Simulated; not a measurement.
Pu88+, 6 electrons, occupied as [He] 2s2 2p2 (the NIST ground configuration). Calculated with a radial shooting solver on a logarithmic mesh with Libxc functionals: scalar-relativistic Kohn-Sham, PBEsol, spin-polarised, spherical densities, finite nucleus; open shells are filled with parallel spins first (spin-orbit coupling, left out, can overturn this in heavy ions); Fermi nuclear charge, rms radius 5.8948 fm.

Radial electron density D(r) = 4 pi r^2 rho(r):

```
   r/bohr * D(r) (the largest magnitude, 128, reaches the edge; | marks zero)
0.0005878 |    *
0.0006419 |     *
0.0007065 |      *
0.0007715 |      *
0.0008493 |       *
0.0009349 |        *
 0.001021 |          *
 0.001124 |           *
 0.001237 |            *
 0.001351 |              *
 0.001487 |                *
 0.001624 |                 *
 0.001787 |                    *
 0.001967 |                      *
 0.002148 |                        *
 0.002365 |                           *
 0.002603 |                             *
 0.002842 |                                *
 0.003129 |                                   *
 0.003417 |                                      *
 0.003761 |                                         *
  0.00414 |                                           *
 0.004521 |                                              *
 0.004976 |                                                *
 0.005434 |                                                  *
 0.005981 |                                                    *
 0.006584 |                                                     *
  0.00719 |                                                      *
 0.007914 |                                                      *
 0.008711 |                                                     *
 0.009513 |                                                    *
  0.01047 |                                                  *
  0.01143 |                                               *
  0.01259 |                                            *
  0.01385 |                                         *
  0.01513 |                                     *
  0.01665 |                                  *
  0.01833 |                               *
  0.02002 |                             *
  0.02204 |                           *
  0.02406 |                           *
  0.02649 |                           *
  0.02916 |                            *
  0.03184 |                              *
  0.03505 |                               *
  0.03827 |                                *
  0.04212 |                                 *
  0.04637 |                                *
  0.05063 |                              *
  0.05574 |                           *
  0.06135 |                       *
    0.067 |                  *
  0.07375 |              *
  0.08053 |          *
  0.08864 |      *
  0.09758 |   *
   0.1066 |  *
   0.1173 |*
   0.1291 |*
    0.141 *
   0.1552 *
   0.1695 *
   0.1865 *
```

D(r) has 2 maxima, at r = 0.00754, 0.0415 bohr, and minima at 0.0243 bohr, inside which lie 2.15 electrons.

Timing: the calculation behind this took 0.06 s on one thread (processor not recorded).
